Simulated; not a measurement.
Two structures of C2H8AlNO, singlet, reached by relaxing down either side of one saddle point (PBE0-D4/def2-TZVP). Energies are electronic, without zero-point energy. Computed with an electronic-structure code (basis: def2-TZVPP and def2-QZVPP); correlated methods freeze the cores. Extrapolation: Hartree–Fock as exp(−7.88 √X), correlation as X^−2.97. First:

Al1  (-0.872, 0.402, -0.160)
N2  (0.000, -1.071, -0.623)
C3  (1.338, -1.465, -0.237)
C4  (-0.075, 1.742, 0.997)
H5  (0.603, 1.305, 1.736)
O6  (-2.448, 0.672, -0.742)
H7  (-0.430, -1.755, -1.227)
H8  (1.356, -2.411, 0.317)
H9  (2.010, -1.572, -1.098)
H10  (1.777, -0.705, 0.415)
H11  (-0.845, 2.300, 1.534)
H12  (0.505, 2.469, 0.419)
H13  (-2.920, 0.090, -1.332)
(Å)

Second:

```json
{"atom": "Al1", "x (Å)": "-0.9085", "y (Å)": "0.6737", "z (Å)": "0.0614"}
{"atom": "N2", "x (Å)": "0.7068", "y (Å)": "-0.2290", "z (Å)": "-0.6927"}
{"atom": "C3", "x (Å)": "1.0112", "y (Å)": "-1.5322", "z (Å)": "-0.0681"}
{"atom": "C4", "x (Å)": "-0.4794", "y (Å)": "2.1773", "z (Å)": "0.9399"}
{"atom": "H5", "x (Å)": "1.4751", "y (Å)": "0.4224", "z (Å)": "-0.5551"}
{"atom": "O6", "x (Å)": "-2.0347", "y (Å)": "-0.5265", "z (Å)": "-0.4251"}
{"atom": "H7", "x (Å)": "0.5977", "y (Å)": "-0.3497", "z (Å)": "-1.6957"}
{"atom": "H8", "x (Å)": "0.1491", "y (Å)": "-2.1847", "z (Å)": "-0.1972"}
{"atom": "H9", "x (Å)": "1.8968", "y (Å)": "-1.9956", "z (Å)": "-0.5069"}
{"atom": "H10", "x (Å)": "1.1737", "y (Å)": "-1.3745", "z (Å)": "0.9979"}
{"atom": "H11", "x (Å)": "-1.1649", "y (Å)": "2.8472", "z (Å)": "1.4485"}
{"atom": "H12", "x (Å)": "0.5469", "y (Å)": "2.5427", "z (Å)": "0.9325"}
{"atom": "H13", "x (Å)": "-2.9697", "y (Å)": "-0.4708", "z (Å)": "-0.2395"}
```

Task: Which bonds change from the first to the second?

Result: C₂H₈AlNO ([CH3][NH][Al]([CH3])[OH]) → CH₃AlO ([CH2][Al][OH]) + CH₅N ([CH3][NH2]) (still joined by a long Al–N bond); bonds formed: N2–H5; bonds broken: C4–H5; bonds weakened to dative contacts: Al1–N2.

Task: Give the saddle point's structure and its height above each. (Judge from chemistry; the value comes from the calculation.)

Result: The calculation gives: 72.45 kcal/mol above the first and 18.71 kcal/mol above the second (CCSD(T) at an estimated basis limit (MP2 extrapolated from triple and quadruple zeta, plus CCSD(T) − MP2 in triple zeta)).
| atom | x (Å) | y (Å) | z (Å) |
| --- | --- | --- | --- |
| Al1 | -1.1093 | 0.6758 | -0.0898 |
| N2 | 0.5445 | -0.1904 | -0.6475 |
| C3 | 0.9223 | -1.4664 | -0.0542 |
| C4 | -0.0654 | 1.9589 | 0.7445 |
| H5 | 0.7767 | 0.7214 | 0.1485 |
| O6 | -2.5444 | -0.2221 | -0.1490 |
| H7 | 0.9268 | -0.0807 | -1.5784 |
| H8 | 0.3834 | -2.3092 | -0.4962 |
| H9 | 1.9952 | -1.6540 | -0.1467 |
| H10 | 0.6844 | -1.4401 | 1.0142 |
| H11 | -0.3271 | 2.4843 | 1.6608 |
| H12 | 0.4438 | 2.6429 | 0.0549 |
| H13 | -2.6310 | -1.1202 | -0.4613 |

T1 diagnostic: at most 0.014. The start structure is not quite a true minimum (one mode of 27i cm⁻¹).

Labels in which every atom is bracketed show which atoms are joined, not bond orders.

For scale, one of the runs: CCSD(T)/def2-TZVPP, 278 basis functions, launched by `dft run in.yaml --threads 8 --pin off --events-out ev --progress --plain --max-ram 19148MiB`. The run took 66 s on 8 CPU threads of a Oxide Virtual Turin-like (shared host), with 7.9 GiB of host memory at its peak.
